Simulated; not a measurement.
Values are calculated unless marked as measured or tabulated.
Question: Ionisation of the bohrium ion Bh+, [Rn] 5f14 6d4 7s2, to [Rn] 5f14 6d4 7s1 as the strength of local exchange is varied. Code: a radial shooting solver on a logarithmic mesh with Libxc functionals. Model: scalar-relativistic Kohn-Sham, Slater X-alpha exchange (alpha = 2/3 is LDA exchange), no correlation, spin-polarised, spherical densities, finite nucleus; open shells are filled with parallel spins first (spin-orbit coupling, left out, can overturn this in heavy ions); Fermi nuclear charge, rms radius 5.97 fm (estimated from 0.836 A^(1/3) + 0.57 fm).

alpha  E(Bh+) (hartree)  exchange (hartree)  IE (eV)  -e of the level emptied (eV)  <r> of it (bohr)
0.595       -41383.8206           -529.1973   15.458                   12.157 (7s)             2.819
0.612       -41399.1162           -544.5273   15.562                   12.269 (7s)             2.812
0.667       -41448.6422           -594.2041   15.903                   12.638 (7s)             2.790
0.831       -41596.6868           -743.0536   16.964                   13.793 (7s)             2.727
0.834       -41599.4001           -745.7865   16.984                   13.814 (7s)             2.725
0.841       -41605.7317           -752.1648   17.030                   13.866 (7s)             2.723
1.013       -41761.6234           -909.5051   18.212                   15.164 (7s)             2.657
?           -41775.2472           -923.2829   18.318                   15.281 (7s)             2.652

Which alpha was used in the last row?

Answer: alpha = 1.028. NIST Atomic Spectra Database: 17.5 +/- 0.5 eV (semi-empirical). The Delta-SCF value meets it near alpha = 0.91. Open shells are spherical and high-spin; term and fine-structure splittings are not resolved. Spin-orbit splitting is averaged out at the scalar-relativistic level.

Cost: 16 timed runs behind this took 0.44 to 0.47 s of wall time each (median 0.45 s), on one thread (processor not recorded).
